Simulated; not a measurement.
C2H5BO2 can be A, `CB(O)C=O`, or B, `C=COBO`.

Calculated with an electronic-structure code (gas phase, PBE0-D4/def2-TZVP geometries, no zero-point term in ΔE). CCSD(T)/CBS adds triple-zeta CCSD(T) − MP2 to the extrapolated MP2 energy (def2 sets, frozen cores). DFT in def2-TZVPP. B3LYP here is the variant with VWN-RPA as its local correlation; programs differ in this. Each species was taken in one conformer, which may not be the lowest.

(1) Which isomer does CCSD(T)/CBS put lower? Give the gap. (Best estimate.)

(2) Give E(B) − E(A) in kcal/mol with ωB97M-V, MP2/def2-TZVPP, PBE-D4, LDA (SPW92), r2SCAN-D4, B3LYP-D4, BLYP-D4. (An estimate is asked.)

(3) Does the order hold for the free energy at 298.15 K (harmonic terms from PBE0-D4)? (An estimate is asked.)

Largest T1 diagnostic: 0.015.

Results:

(1) Computed: B, by 13.9 kcal/mol.

(2) The calculation gave: ωB97M-V -13.2, MP2/def2-TZVPP -13.5, PBE-D4 -11.7, LDA (SPW92) -15.7, r2SCAN-D4 -13.7, B3LYP-D4 -14.0, BLYP-D4 -13.0. None reverses the order clearly.

(3) The program gave: Yes: G(B) − G(A) = -12.8 kcal/mol, for one conformer each.

At CCSD(T), def2-SVP lies +2.2 kcal/mol from the extrapolated value and def2-TZVPP +0.6 kcal/mol. In def2-TZVPP, CCSD(T) changes the Hartree–Fock value by +2.8 kcal/mol (the triples alone add +0.3 kcal/mol) and MP2 changes it by +2.6 kcal/mol.

Wall-clock times of runs on species here (10 atoms): BLYP-D4/def2-TZVPP single point (2 runs), 2.5 to 2.6 s each; B3LYP-D4/def2-TZVPP single point (2 runs), 5 to 5.5 s each; wB97M-V/def2-TZVPP single point (2 runs), 14 s each; CCSD(T)/def2-TZVPP single point (2 runs), 2.7 to 2.8 min each. They ran on 2 threads of Arm Neoverse V2. The hosts were shared, and the program was a development build.
